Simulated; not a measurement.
All-electron atom: the mendelevium ion Md+ in [Rn] 5f11 7s2 7p1 (not the ground configuration). Calculated with a radial shooting solver on a logarithmic mesh with Libxc functionals: scalar-relativistic Kohn-Sham, PBE, spin-polarised, spherical densities, point nucleus; open shells are filled with parallel spins first (spin-orbit coupling, left out, can overturn this in heavy ions).

Normalised radial functions P(r) = r R(r), r in bohr:

r	7s up	7s down	7p up
0.0006835	0.0278	0.0282	0.0006
0.0009488	0.0335	0.0339	0.0010
0.001307	0.0395	0.0400	0.0017
0.001814	0.0459	0.0464	0.0028
0.002498	0.0514	0.0521	0.0045
0.003468	0.0551	0.0558	0.0074
0.004775	0.0546	0.0553	0.0119
0.006629	0.0472	0.0478	0.0187
0.009129	0.0302	0.0306	0.0283
0.01257	0.0018	0.0018	0.0404
0.01745	-0.0362	-0.0366	0.0535
0.02403	-0.0703	-0.0712	0.0613
0.03336	-0.0794	-0.0804	0.0539
0.04595	-0.0395	-0.0400	0.0211
0.06378	0.0471	0.0477	-0.0360
0.08784	0.1116	0.1131	-0.0810
0.1219	0.0598	0.0605	-0.0573
0.1679	-0.0932	-0.0944	0.0444
0.2312	-0.1464	-0.1483	0.1160
0.321	0.0466	0.0472	0.0236
0.4421	0.2184	0.2211	-0.1418
0.6137	0.0273	0.0276	-0.1171
0.8451	-0.2950	-0.2990	0.1230
1.173	-0.2422	-0.2486	0.2749
1.616	0.2008	0.1971	0.1142
2.243	0.6053	0.6090	-0.2536
3.089	0.6448	0.6443	-0.5374
4.253	0.3943	0.3903	-0.5432
5.905	0.1282	0.1288	-0.3114
8.131	0.0214	0.0214	-0.1038
11.29	0.0013	0.0013	-0.0157

7s up: eigenvalue -13.972 eV, 6 radial nodes at r = 0.0128, 0.0540, 0.139, 0.303, 0.629, 1.42 bohr, <r> = 3.05 bohr, 90 % of the charge inside 4.37 bohr. 7s down: eigenvalue -13.274 eV, 6 radial nodes at r = 0.0128, 0.0540, 0.139, 0.303, 0.629, 1.43 bohr, <r> = 3.04 bohr, 90 % of the charge inside 4.37 bohr. 7p up: eigenvalue -7.760 eV, 5 radial nodes at r = 0.0524, 0.148, 0.335, 0.728, 1.80 bohr, <r> = 4.11 bohr, 90 % of the charge inside 5.91 bohr.

The run behind this took 0.46 s of wall time on one thread (processor not recorded).
